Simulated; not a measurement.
Reactions of CH$_{4}$Br$_{2}$Si (`C[SiH](Br)Br`).

Computed with an electronic-structure code on PBE0-D4/def2-TZVP structures; ΔE is electronic, products minus reactants. CCSD(T)/CBS is the MP2 limit (def2-TZVPP, def2-QZVPP) plus CCSD(T) − MP2 in def2-TZVPP, frozen cores. This one scheme is used for every species. DFT in def2-TZVPP. B3LYP here is the variant with VWN-RPA as its local correlation; programs differ in this. For Br outer-core shells are correlated without core-valence functions, which leaves a few kJ/mol of doubt a bond. Scalar relativity is left out up to krypton. Each species was taken in one conformer, which may not be the lowest.

| reaction | CCSD/CBS(def2) (kcal/mol) | B3LYP-D4 (kcal/mol) | PBE-D4 (kcal/mol) | CCSD(T)/CBS(def2) (kcal/mol) |
| --- | --- | --- | --- | --- |
| `C[SiH](Br)Br` + H₂ → `C[SiH2]Br` + HBr | 18.4 | 18.5 | 19.3 | 19.5 |
| `C[SiH](Br)Br` + `BO[SiH2]B` → `BO[SiH](C)Br` + `B[SiH2]Br` | -3.2 | -3.1 | -2.7 | -3.0 |
| `C[SiH](Br)Br` → `Br[Si]Br` + CH₄ | 36.1 | 30.7 | 31.0 | 35.8 |
| `C[SiH](Br)Br` + H–F → `C[SiH](F)Br` + HBr | -10.4 | -11.8 | -9.1 | -9.8 |
| `C[SiH](Br)Br` + H₂O → `C[SiH](O)Br` + HBr | -0.6 | -2.0 | 0.2 | -0.2 |
| `C[SiH](Br)Br` + `BO` → `BO[SiH](C)Br` + HBr | 0.1 | -0.5 | 2.8 | 0.6 |
| `C[SiH](Br)Br` + `[CH3][AlH][O][SiH3]` → `C[SiH](C)Br` + `[SiH3][O][AlH][Br]` | -18.3 | -17.2 | -16.1 | -17.9 |
| `C[SiH](Br)Br` + NH₃ → `C[SiH](N)Br` + HBr | 8.6 | 7.6 | 9.0 | 8.9 |
| `C[SiH](Br)Br` + `[OH][Al]([OH])[Br]` → `C[SiH](O)Br` + `[OH][Al]([Br])[Br]` | -7.0 | -6.5 | -5.7 | -6.7 |
| `C[SiH](Br)Br` + `CB(N)F` → `C[SiH](F)Br` + `CB(N)Br` | 1.5 | 2.4 | 2.8 | 1.3 |

Largest T1 diagnostic: 0.014, for `BO`.

Wall times of runs on species here (2 to 11 atoms): PBE-D4/def2-TZVPP single point (23 runs), 0.1 to 4.4 s each; B3LYP-D4/def2-TZVPP single point (23 runs), 0.1 to 10 s each; PBE0-D4/def2-TZVP relaxation (23 runs), 0.15 to 72 s each; PBE0-D4/def2-TZVP vibrational analysis (22 runs), 0.15 s to 4.1 min each. They ran on 2 to 4 threads of various AMD EPYC, Arm Neoverse and Intel Xeon processors (where recorded). Some hosts were shared with other jobs. The program was a development build.
